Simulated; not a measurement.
Ac II, configuration [Rn] 7s2 (the NIST ground configuration).

All-electron calculation, scalar-relativistic Kohn-Sham, Wu-Cohen GGA, spin-polarised, spherical densities, point nucleus. Program: a radial shooting solver on a logarithmic mesh with Libxc functionals.

Energy parts (hartree):
part                       energy
total                 -25702.1386
kinetic                29864.3782
electron-nucleus      -64736.0583
Hartree                 9612.5688
exchange-correlation    -443.0273

Orbitals (lengths in bohr, moments of r in powers of bohr; r(max) is where P^2 peaks; r(90%) holds 90 % of the orbital's charge):
[
 {"orbital": "1s", "occ.": "2", "eigenvalue (hartree)": "-3936.716", "<1/r>": "116.0", "r(max)": "0.008604", "<r>": "0.01432", "r(90%)": "0.0264"},
 {"orbital": "2s", "occ.": "2", "eigenvalue (hartree)": "-726.9475", "<1/r>": "27.30", "r(max)": "0.05076", "<r>": "0.06017", "r(90%)": "0.0939"},
 {"orbital": "2p", "occ.": "6", "eigenvalue (hartree)": "-610.2533", "<1/r>": "23.16", "r(max)": "0.04303", "<r>": "0.05562", "r(90%)": "0.0909"},
 {"orbital": "3s", "occ.": "2", "eigenvalue (hartree)": "-181.4699", "<1/r>": "10.08", "r(max)": "0.1435", "<r>": "0.1552", "r(90%)": "0.228"},
 {"orbital": "3p", "occ.": "6", "eigenvalue (hartree)": "-148.8067", "<1/r>": "8.908", "r(max)": "0.1455", "<r>": "0.1588", "r(90%)": "0.238"},
 {"orbital": "3d", "occ.": "10", "eigenvalue (hartree)": "-119.0800", "<1/r>": "8.296", "r(max)": "0.1188", "<r>": "0.1442", "r(90%)": "0.223"},
 {"orbital": "4s", "occ.": "2", "eigenvalue (hartree)": "-45.28199", "<1/r>": "4.385", "r(max)": "0.3202", "<r>": "0.3377", "r(90%)": "0.483"},
 {"orbital": "4p", "occ.": "6", "eigenvalue (hartree)": "-34.60349", "<1/r>": "3.884", "r(max)": "0.3409", "<r>": "0.3625", "r(90%)": "0.524"},
 {"orbital": "4d", "occ.": "10", "eigenvalue (hartree)": "-23.38636", "<1/r>": "3.506", "r(max)": "0.3446", "<r>": "0.3774", "r(90%)": "0.559"},
 {"orbital": "4f", "occ.": "14", "eigenvalue (hartree)": "-11.31793", "<1/r>": "3.154", "r(max)": "0.3019", "<r>": "0.3788", "r(90%)": "0.590"},
 {"orbital": "5s", "occ.": "2", "eigenvalue (hartree)": "-9.92053", "<1/r>": "1.945", "r(max)": "0.6735", "<r>": "0.7138", "r(90%)": "1.01"},
 {"orbital": "5p", "occ.": "6", "eigenvalue (hartree)": "-6.69775", "<1/r>": "1.680", "r(max)": "0.7484", "<r>": "0.8046", "r(90%)": "1.15"},
 {"orbital": "5d", "occ.": "10", "eigenvalue (hartree)": "-3.20647", "<1/r>": "1.372", "r(max)": "0.8569", "<r>": "0.9608", "r(90%)": "1.40"},
 {"orbital": "6s", "occ.": "2", "eigenvalue (hartree)": "-1.75382", "<1/r>": "0.8216", "r(max)": "1.460", "<r>": "1.594", "r(90%)": "2.26"},
 {"orbital": "6p", "occ.": "6", "eigenvalue (hartree)": "-0.99412", "<1/r>": "0.6576", "r(max)": "1.743", "<r>": "1.957", "r(90%)": "2.82"},
 {"orbital": "7s", "occ.": "2", "eigenvalue (hartree)": "-0.34275", "<1/r>": "0.3211", "r(max)": "3.541", "<r>": "3.907", "r(90%)": "5.56"}
]

The highest occupied level is 7s at -9.327 eV. Summed over all electrons, <r^2> = 87.17 bohr^2, which gives a Langevin (diamagnetic) susceptibility term of -69 x 10^-6 cm^3/mol. The density falls to 0.001 e/bohr^3 at r = 5.12 bohr.

Run on one thread of a shared host, so times are rough (Arm Neoverse V2): 0.36 s of CPU time, 0.36 s wall, 14 iterations on 2686 mesh points.
